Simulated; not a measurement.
Coulomb parameter of the 4f shell of the europium ion Eu3+ in the model configuration [Xe] 4f4.5 6s1.5, as a second difference U = [E(n + 0.5) + E(n - 0.5) - 2 E(n)] / (0.5)^2 with all orbitals relaxed. "Bare": the charge of the atom changes with n. "Screened": the 6s shell takes up the change at fixed total charge, which measures U(4f,4f) + U(6s,6s) - 2 U(4f,6s). Method: Dirac Kohn-Sham, PBE, spin-unpolarised, spherical densities, finite nucleus; open shells are shared between the two j in proportion to 2j + 1; Fermi nuclear charge, rms radius 5.1115 fm; computed with a radial shooting solver on a logarithmic mesh with Libxc functionals. Estimate both.

Answer. U(bare) = 20.559 eV, U(screened by 6s) = 9.101 eV.

Timing: 5 timed runs behind this took 0.11 to 0.13 s of wall time each (median 0.11 s), on one thread (processor not recorded).
